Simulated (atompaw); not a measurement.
**How hard is this promethium (Pm) PAW (atompaw) potential?**

- Element: promethium
- Generator: atompaw 4.2.0.5
- Type: PAW
- Functional: PBE
- Relativity: scalar-relativistic
- Frozen core: [Kr] 4d10
- Valence charge: 15
- Reference configuration: 4f5 5s2 5p6 5d0 6s1 6p1
- Partial waves: 5s (bound): rc 2.20 bohr; 6s (bound): rc 2.95 bohr; 5p (bound): rc 2.50 bohr; 6p (bound): rc 2.95 bohr; 5d (bound, empty): rc 2.95 bohr; 5d channel at 3.5 Ry: rc 2.95 bohr; 4f (bound): rc 1.45 bohr; 4f channel at 0.35 Ry: rc 1.45 bohr
- Local potential: bessel scheme, radius 2.60 bohr
- Core correction: smooth core density matched at 1.90 bohr
- Augmentation charge: besselshape compensation charge, radius 2.85 bohr; PAW radius 2.95 bohr; waves and projectors: custom rrkj gramschmidtortho

The pseudo-atom Hamiltonian at the reference potential is diagonalised in spherical Bessel functions j_l(qr) that vanish at 20 bohr, with q² up to the cutoff. All-electron valence levels (Ry): 5s -3.1715, 6s -0.3108, 5p -1.7592, 6p -0.1310, 5d -0.2016, 4f -0.2485.

Question: How do the lowest levels (Ry) of each channel move with the cutoff, and are there ghosts?

Answer:

```tsv
cutoff (Ry)	s #1	s #2	s #3	p #1	p #2	d #1	d #2	f #1	Σ f·Δε (mRy)
8	-3.1595	-0.2969	-0.0210	-1.7454	-0.1106	-0.1935	0.0201	0.0688	1727.3
12	-3.1710	-0.3105	-0.0238	-1.7581	-0.1250	-0.2015	0.0195	0.0688	1599.8
18	-3.1713	-0.3107	-0.0239	-1.7589	-0.1307	-0.2016	0.0195	0.0687	1588.5
25	-3.1714	-0.3108	-0.0239	-1.7591	-0.1309	-0.2016	0.0195	0.0686	1585.8
35	-3.1714	-0.3108	-0.0239	-1.7592	-0.1310	-0.2016	0.0195	0.0314	1399.2
45	-3.1715	-0.3108	-0.0239	-1.7592	-0.1310	-0.2016	0.0195	-0.1862	311.2
55	-3.1715	-0.3108	-0.0239	-1.7592	-0.1310	-0.2016	0.0195	-0.2377	53.7
70	-3.1715	-0.3108	-0.0239	-1.7592	-0.1310	-0.2016	0.0195	-0.2472	6.6
90	-3.1715	-0.3108	-0.0239	-1.7592	-0.1310	-0.2016	0.0195	-0.2478	3.2
110	-3.1715	-0.3108	-0.0239	-1.7592	-0.1310	-0.2016	0.0195	-0.2483	0.7
140	-3.1715	-0.3108	-0.0239	-1.7592	-0.1310	-0.2016	0.0195	-0.2484	0.4
400	-3.1715	-0.3108	-0.0239	-1.7592	-0.1310	-0.2016	0.0195	-0.2485	0.0
```

Result: no extra level below or beside the all-electron valence levels (s, p, d, f tested); 10 mRy is reached at 70 Ry and 1 mRy at 110 Ry.

Cost: the atompaw run behind this took 11 s (wall time) on one thread (processor not recorded).
